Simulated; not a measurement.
Reaction (ligand exchange at a Ti–O bond): `[CH3][Ti-]1([OH])([Cl])[O]C=CC=[O+]1` + H–F → `[CH3][Ti-]1([F])([Cl])[O]C=CC=[O+]1` + H₂O

Computed with an electronic-structure code on PBE0-D4/def2-TZVP structures; ΔE is electronic, products minus reactants. CCSD(T)/CBS adds triple-zeta CCSD(T) − MP2 to the extrapolated MP2 energy (def2 sets, frozen cores). This one scheme is used for every species. DFT in def2-TZVPP. For Ti outer-core shells are correlated without core-valence functions, which leaves a few kJ/mol of doubt a bond. Scalar relativity is left out up to krypton. One conformer a species, not always the lowest.

Problem. Is it downhill or uphill in electronic energy at CCSD(T)/CBS, and by how much? (Best estimate.)

Solution. The calculation gave: Downhill: ΔE = -43.1 kJ/mol.

Problem. What do these levels give: revPBE-D4, BLYP-D4, PBE0-D4, r2SCANh-D4, CAM-B3LYP-D4, B2PLYP, r2SCAN, r2SCAN0, MP2/def2-SVP, CCSD/def2-TZVPP, SCS-MP2/def2-QZVPP, MP2/CBS(def2)? (Best estimate.)

Solution. The program gave: revPBE-D4 -50.7, BLYP-D4 -53.6, PBE0-D4 -49.3, r2SCANh-D4 -53.3, CAM-B3LYP-D4 -53.0, B2PLYP -50.4, r2SCAN -55.8, r2SCAN0 -51.9, MP2/def2-SVP -39.8, CCSD/def2-TZVPP -46.7, SCS-MP2/def2-QZVPP -42.7, MP2/CBS(def2) -37.4 kJ/mol.

Largest T1 diagnostic among the species: 0.023, so the coupled-cluster value is less sure than usual.

Leaving LDA and LC-ωPBE aside and taking each functional with its dispersion term where it has one, the values, not all of them listed here, spread over 11.9 kJ/mol, from B97M-V to PBE-QIDH. LDA lies +5.5 kJ/mol from PBE without D4. The D4 term adds +3.8 kJ/mol with B3LYP and +2.1 kJ/mol with PBE0; it sums over pairs of atoms, weighted by their polarisabilities, and B3LYP, whose exchange is more repulsive, gets the larger term. From PBE to PBE0 (25 % exact exchange), in def2-TZVPP and without D4, ΔE moves by +3.3 kJ/mol.

B3LYP here is the variant with VWN-RPA as its local correlation; programs differ in this.

Wall-clock times of runs on species here (2 to 16 atoms): CCSD(T)/def2-QZVPP single point (2 runs), 0.75 to 1.4 s each on 2 threads; CAM-B3LYP-D4/def2-TZVPP single point (4 runs), 0.2 to 9.5 s each on 2 to 4 threads, plus one NVIDIA H100 GPU for 2 of the runs; LC-wPBE/def2-TZVPP single point (2 runs), 4.8 s each on one NVIDIA H100 GPU, with 4 threads; PBE0-D4/def2-TZVP vibrational analysis (4 runs), 0.8 s to 5 min each on 2 to 4 threads, plus one NVIDIA H100 GPU for 2 of the runs. The processor was AMD EPYC 7R13 (where recorded). Some hosts and some GPUs were shared with other jobs. The program was a development build.
